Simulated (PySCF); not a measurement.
C2H10AlN, neutral, multiplicity 1. Atoms are numbered in the order given.

```xyz
14

Al     0.5015     0.1988     0.0000
H      2.0756    -0.1327     0.0000
C     -0.2880     0.8553     1.6989
H      0.0428     0.2826     2.5848
H      0.0017     1.9047     1.8890
H     -1.3939     0.8396     1.6914
C     -0.2880     0.8553    -1.6989
H      0.0017     1.9047    -1.8890
H      0.0428     0.2826    -2.5848
H     -1.3939     0.8396    -1.6914
N     -0.2067    -1.7708     0.0000
H      0.1181    -2.2827    -0.8239
H      0.1181    -2.2827     0.8239
H     -1.2292    -1.8081     0.0000
```

Coordinates come from a B3LYP-D3(BJ)/def2-SVP optimisation. The structure was generated by enumeration; whether it is a known compound was not checked.

The numbers are results of IEF-PCM-PBE0/def2-SVP (PySCF), not measurements.

The values are the electrostatic part of the solvation free energy, E(continuum) − E(gas) at the gas-phase geometry, in a cavity of scaled van der Waals radii (PySCF's table); cavitation and dispersion terms are not included. A continuum can't describe solvent molecules that bind to the metal. In vacuum the orbital gap is 7.23 eV. The dipole moment in vacuum is 5.27 D.

Computed values in water (ε = 78.36), cyclohexanone (ε = 15.62), 1-octanol (ε = 9.86):
```csv
solvent,ε,ΔG(elec) (kcal/mol),dipole (D),gap (eV)
water,78.36,-12.0,6.43,8.42
cyclohexanone,15.62,-11.1,6.33,8.35
1-octanol,9.86,-10.4,6.26,8.29
```
